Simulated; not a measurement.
Hg2+, configuration [Kr] 4d10 4f14 5s1 5p6 5d10 6p1 (not the ground configuration). Method: Dirac Kohn-Sham, LDA (Slater exchange, Perdew-Wang correlation), spin-unpolarised, spherical densities, finite nucleus; open shells are shared between the two j in proportion to 2j + 1; Fermi nuclear charge, rms radius 5.4648 fm; computed with a radial shooting solver on a logarithmic mesh with Libxc functionals.

Spin-orbit splittings of the eigenvalues, e(l+1/2) - e(l-1/2), with zeta = 2 splitting/(2l+1) and mean radii in bohr:

shell,occ.,splitting (eV),zeta (eV),<r> j=l-1/2,<r> j=l+1/2
2p,6,1946,1297,0.05694,0.06561
3p,6,430.8,287.2,0.1705,0.1864
3d,10,92.40,36.96,0.1622,0.1670
4p,6,104.3,69.54,0.4012,0.4356
4d,10,19.46,7.785,0.4425,0.4536
4f,14,4.213,1.204,0.4778,0.4845
5p,6,19.00,12.67,0.9609,1.054
5d,10,2.152,0.8607,1.353,1.400
6p,1,2.010,1.340,2.693,2.947

Time and hardware: the calculation behind this took 0.26 s (wall time) on one thread (processor not recorded).
